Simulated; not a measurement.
Ho IV, 64 electrons, occupied as [Xe] 4f10. Calculated with a radial shooting solver on a logarithmic mesh with Libxc functionals: scalar-relativistic Kohn-Sham, r2SCAN, spin-polarised, spherical densities, finite nucleus; open shells are filled with parallel spins first (spin-orbit coupling, left out, can overturn this in heavy ions); meta-GGA in the generalised Kohn-Sham scheme; Fermi nuclear charge, rms radius 5.2022 fm.

Unscreened Slater integrals over Kohn-Sham orbitals (hartree). They are taken over the spin-up orbitals.

integral,value
"F0(4f,4f)",1.2032
"F2(4f,4f)",0.56797
"F4(4f,4f)",0.35558
"F6(4f,4f)",0.25560
"F0(4f,5p)",0.75051
"F2(4f,5p)",0.25583
"G2(4f,5p)",0.13060
"G4(4f,5p)",0.10131
"F0(4f,5s)",0.84010
"G3(4f,5s)",0.15353
"F0(5p,5p)",0.62450
"F2(5p,5p)",0.33773
"F0(5p,5s)",0.66628
"G1(5p,5s)",0.44687
"F0(5s,5s)",0.72059

Derived for the open shells (J is the average intra-shell exchange parameter used in DFT+U). 4f: F4/F2 = 0.626, F6/F2 = 0.450, J = (286 F2 + 195 F4 + 250 F6)/6435 = 0.04595 hartree.

Time and hardware: the calculation behind this took 0.24 s (wall time) on one thread (processor not recorded).
